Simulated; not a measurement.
Species: Zr II. Configuration: [Ar] 3d10 4s2 4p5 4d2 5s1 5d1 (not the ground configuration). Method: scalar-relativistic Kohn-Sham, SCAN, spin-polarised, spherical densities, finite nucleus; open shells are filled with parallel spins first (spin-orbit coupling, left out, can overturn this in heavy ions); meta-GGA in the generalised Kohn-Sham scheme; Fermi nuclear charge, rms radius 4.2694 fm; computed with a radial shooting solver on a logarithmic mesh with Libxc functionals.

Local quantities along the radius. ELF = 1/(1 + alpha^2) is the electron localisation function; alpha = (tau - tau_W)/tau_unif compares the Pauli kinetic energy density with that of the uniform gas (summed over spins). tau is taken from the large components.

r (bohr)	ELF	alpha
0.003664	0.999	0.02408
0.005006	0.999	0.02755
0.006784	0.999	0.03336
0.009194	0.998	0.04362
0.01256	0.996	0.06370
0.01702	0.989	0.1050
0.02326	0.959	0.2063
0.03152	0.822	0.4650
0.04271	0.472	1.058
0.05835	0.305	1.510
0.07909	0.506	0.9877
0.108	0.756	0.5674
0.1464	0.713	0.6346
0.1984	0.342	1.388
0.2711	0.383	1.269
0.3674	0.735	0.6010
0.498	0.744	0.5874
0.6803	0.319	1.460
0.922	0.305	1.511
1.26	0.747	0.5821
1.707	0.555	0.8947
2.314	0.280	1.603
3.161	0.265	1.665
4.284	0.084	3.311
5.805	0.077	3.466
7.931	0.062	3.878
10.75	0.011	9.295
14.68	0.000	58.88

On this mesh the ELF has minima near r = 0.058, 0.23, 0.79 bohr, which separate the shells, and maxima near 0.13 (0.78), 0.43 (0.78), 1.3 (0.75).

The calculation behind this took 0.3 s of wall time on one thread of Arm Neoverse N1. The host was shared with other jobs.
